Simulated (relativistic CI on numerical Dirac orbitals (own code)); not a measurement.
# Line list: Electric-dipole lines, Rf LXXX

Computed by Dirac-Coulomb-Breit CI, KLI orbitals optimised for each configuration, model QED, unscaled Slater integrals (own radial code, finite nucleus).

Configuration list (outside the closed core [Ne]): 3s2 3p6 3d7, 3s2 3p5 3d8, 3s2 3p4 3d9, 3s 3p6 3d8, 3p6 3d9, 3s 3p5 3d9, 3s2 3p6 3d6 4s, 3s2 3p6 3d6 4p, 3s2 3p4 3d8 4s, 3s2 3p6 3d6 4d, 3s2 3p5 3d7 4s, 3s2 3p6 3d6 4f, 3s2 3p4 3d8 4p, 3s2 3p6 3d5 4s2, 3s2 3p5 3d7 4p, 3s2 3p6 3d6 5s. Levels of other configurations are missing.

| λ vac (Å) | Lower | Upper | A (s⁻¹) | gf | Branching (%) |
| --- | --- | --- | --- | --- | --- |
| 2.9356 | 3s2 3p6 3d7 4F_9/2 [1] | 3s2 3p6 3d6 4p 2H°_11/2 [157] | 5.73e+13 | 8.88e-01 | 99.8 |
| 2.9367 | 3s2 3p6 3d7 4F_9/2 [1] | 3s2 3p6 3d6 4p 4F°_9/2 [156] | 5.09e+13 | 6.58e-01 | 99.8 |
| 2.9419 | 3s2 3p6 3d7 4F_9/2 [1] | 3s2 3p6 3d6 4p 4D°_7/2 [151] | 4.32e+13 | 4.49e-01 | 91.7 |
| 5.0858 | 3s2 3p6 3d7 4F_5/2 [13] | 3s2 3p5 3d8 2D°_5/2 [70] | 4.29e+13 | 9.99e-01 | 35.1 |
| 5.0928 | 3s2 3p6 3d7 2H_9/2 [15] | 3s2 3p5 3d8 2F°_7/2 [71] | 6.88e+13 | 2.14e+00 | 55.3 |
| 5.1185 | 3s2 3p6 3d7 2G_7/2 [16] | 3s2 3p5 3d8 2D°_5/2 [70] | 6.10e+13 | 1.44e+00 | 49.9 |
| 5.1211 | 3s2 3p5 3d8 2G°_9/2 [40] | 3s2 3p4 3d9 2F_7/2 [98] | 8.60e+13 | 2.71e+00 | 59.6 |
| 5.1285 | 3s2 3p6 3d7 4F_9/2 [5] | 3s2 3p5 3d8 2G°_9/2 [61] | 3.08e+13 | 1.22e+00 | 27.7 |
| 5.1397 | 3s2 3p6 3d7 4F_7/2 [4] | 3s2 3p5 3d8 4D°_7/2 [60] | 2.89e+13 | 9.16e-01 | 28.0 |
| 5.1414 | 3s2 3p5 3d8 2H°_11/2 [34] | 3s2 3p4 3d9 2G_9/2 [90] | 1.01e+14 | 4.02e+00 | 71.0 |
| 5.1541 | 3s2 3p6 3d7 2H_11/2 [7] | 3s2 3p5 3d8 2G°_9/2 [61] | 7.05e+13 | 2.81e+00 | 63.3 |
| 5.1567 | 3s2 3p6 3d7 4F_9/2 [5] | 3s2 3p5 3d8 4D°_7/2 [60] | 2.88e+13 | 9.17e-01 | 27.8 |
| 5.1583 | 3s2 3p6 3d7 2F_7/2 [10] | 3s2 3p5 3d8 2F°_5/2 [63] | 5.70e+13 | 1.36e+00 | 52.1 |
| 5.1840 | 3s2 3p6 3d7 4P_5/2 [8] | 3s2 3p5 3d8 4D°_7/2 [60] | 3.50e+13 | 1.13e+00 | 33.8 |
| 5.1945 | 3s2 3p6 3d7 2H_9/2 [15] | 3s2 3p5 3d8 2H°_9/2 [69] | 4.15e+13 | 1.68e+00 | 82.6 |
| 5.4429 | 3s2 3p4 3d9 4F_9/2 [50] | 3s 3p5 3d9 2F°_7/2 [144] | 8.40e+13 | 2.99e+00 | 59.4 |
| 5.4706 | 3s2 3p5 3d8 2F°_7/2 [21] | 3s 3p6 3d8 2D_5/2 [74] | 5.81e+13 | 1.56e+00 | 48.7 |
| 5.4741 | 3s2 3p5 3d8 4G°_11/2 [19] | 3s 3p6 3d8 4F_9/2 [73] | 7.39e+13 | 3.32e+00 | 61.8 |
| 5.4878 | 3s2 3p5 3d8 4G°_9/2 [29] | 3s 3p6 3d8 4F_7/2 [81] | 6.25e+13 | 2.26e+00 | 58.7 |
| 5.5085 | 3s2 3p5 3d8 2H°_11/2 [34] | 3s 3p6 3d8 2G_9/2 [84] | 4.51e+13 | 2.05e+00 | 47.0 |
| 5.5448 | 3s2 3p5 3d8 4F°_9/2 [22] | 3s 3p6 3d8 4F_9/2 [73] | 3.38e+13 | 1.56e+00 | 28.2 |
| 12.961 | 3s2 3p6 3d7 4F_9/2 [1] | 3s2 3p5 3d8 2F°_7/2 [24] | 9.28e+12 | 1.87e+00 | 89.8 |
| 13.056 | 3s2 3p6 3d7 4F_7/2 [4] | 3s2 3p5 3d8 2D°_5/2 [37] | 4.59e+12 | 7.03e-01 | 58.1 |
| 13.111 | 3s2 3p6 3d7 4F_9/2 [5] | 3s2 3p5 3d8 2G°_7/2 [38] | 7.45e+12 | 1.54e+00 | 81.5 |
| 13.168 | 3s2 3p6 3d7 2D_5/2 [3] | 3s2 3p5 3d8 2P°_3/2 [27] | 6.88e+12 | 7.16e-01 | 71.4 |
| 13.212 | 3s2 3p6 3d7 2H_11/2 [7] | 3s2 3p5 3d8 2G°_9/2 [40] | 7.46e+12 | 1.95e+00 | 84.6 |
| 13.225 | 3s2 3p5 3d8 2F°_7/2 [24] | 3s2 3p4 3d9 2D_5/2 [54] | 1.18e+13 | 1.85e+00 | 67.9 |
| 13.228 | 3s2 3p6 3d7 4P_5/2 [8] | 3s2 3p5 3d8 4S°_3/2 [39] | 7.43e+12 | 7.79e-01 | 86.1 |
| 13.384 | 3s2 3p6 3d7 2D_5/2 [3] | 3s2 3p5 3d8 2D°_5/2 [26] | 4.72e+12 | 7.61e-01 | 83.9 |
| 13.557 | 3s2 3p6 3d7 4F_9/2 [1] | 3s2 3p5 3d8 4F°_9/2 [22] | 4.66e+12 | 1.28e+00 | 97.6 |

Terms are leading LS components. Brackets give the number of a level in order of energy, since labels repeat. The list gives strong lines, with weight on those to low levels, without lines whose two gauges differ by over a factor of 2.5, among the lowest 200 of 2739 levels, so that lines to higher ones, which can be the strongest, are missing. Levels whose partners in the same complex of configurations lie outside the list can be far off, and so can their lines. Rates are taken at the computed energies, electric ones in the length gauge.

At this charge energies of transitions that change n are usually good to better than 1 %, and those within a shell (Δn = 0) to a few per cent.

LS names give the leading component of a level, which can be under half, so a name can repeat, a term be missing and a line seem to break the LS rules.

Run time: the run behind this took 2.5 s on one thread (processor not recorded).
